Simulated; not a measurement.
A nudged elastic band was laid between two geometries of B2H5NOSi (10 atoms, charge 0, multiplicity 1).

Method: RKS PBE-D4/def2-SVP.

| Property | Result |
| --- | --- |
| movable images | 5 |
| climbing image | yes |
| spring | 5.0 eV/Å² |
| optimiser | quadratic models (default) |
| start path | through a guess of the saddle point |
| force threshold | 0.03 eV/Å |
| iteration limit | 60 |
| end points | relaxed |

Initial state:

```xyz
10
Properties=species:S:1:pos:R:3
O -0.526 0.615 2.302
Si 0.316 0.362 0.858
B 0.117 -1.322 -0.237
N 0.089 -0.562 -1.462
B -0.382 0.724 -1.011
H -0.183 1.343 2.848
H 1.760 0.783 1.006
H -0.103 -2.517 -0.188
H 0.068 -0.932 -2.420
H -1.073 1.455 -1.693
```

Final state:

```xyz
10
Properties=species:S:1:pos:R:3
O -0.036 1.001 2.037
Si 1.145 0.705 0.264
B 0.336 -1.048 -0.330
N 0.174 -0.597 -1.688
B -0.290 0.656 -1.157
H 0.576 0.993 2.800
H -0.565 0.182 2.126
H -0.034 -2.133 0.088
H 0.036 -1.081 -2.580
H -1.259 1.273 -1.557
```

What changes between the two ends?

Bonds broken: Si2–H7. Bonds formed: O1–H7.

What energy profile does the band end with?

It converged. The highest image is number 2 of 0 to 6, 2.59 eV above the first end and 0.98 eV above the last; the last end lies 1.62 eV above the first. Neighbouring images differ by up to 2.1 eV, so the band resolves the path poorly. A vibrational analysis at the climbing image gives one clearly imaginary mode, 1255i cm⁻¹: a first-order saddle point. The orbitals stay closed-shell, which can raise the energy where a bond breaks towards radicals; this wasn't checked here.

```csv
image,path coordinate (Å),energy (eV),Si2–H7 (Å),O1–H7 (Å)
0,0.00,0.00,1.51,2.63
1,0.85,0.52,1.50,2.24
2,1.70,2.59,1.62,1.35
3,2.66,1.66,2.45,0.98
4,3.61,1.65,2.61,0.98
5,4.56,1.63,2.59,0.98
6,5.52,1.62,2.58,0.98
```

What is the geometry of the highest image?


```xyz
10
Properties=species:S:1:pos:R:3:forces:R:3
O 0.089 0.625 2.397 0.00 0.00 -0.01
Si 0.764 0.285 0.599 -0.01 -0.01 -0.01
B 0.160 -1.344 -0.414 0.01 0.01 0.01
N 0.018 -0.593 -1.636 0.00 -0.01 0.00
B -0.395 0.637 -1.008 0.00 0.00 0.01
H -0.320 1.518 2.386 -0.01 0.00 0.01
H 1.348 0.883 1.983 0.01 0.00 0.00
H -0.165 -2.505 -0.275 0.00 0.00 0.00
H -0.151 -0.929 -2.590 0.00 0.01 0.00
H -1.263 1.372 -1.439 0.00 0.00 0.00
```

Time of the run: 110 s on 2 threads of AMD EPYC 9R14 (Zen 4), on a shared host, peak memory 0.17 GiB.
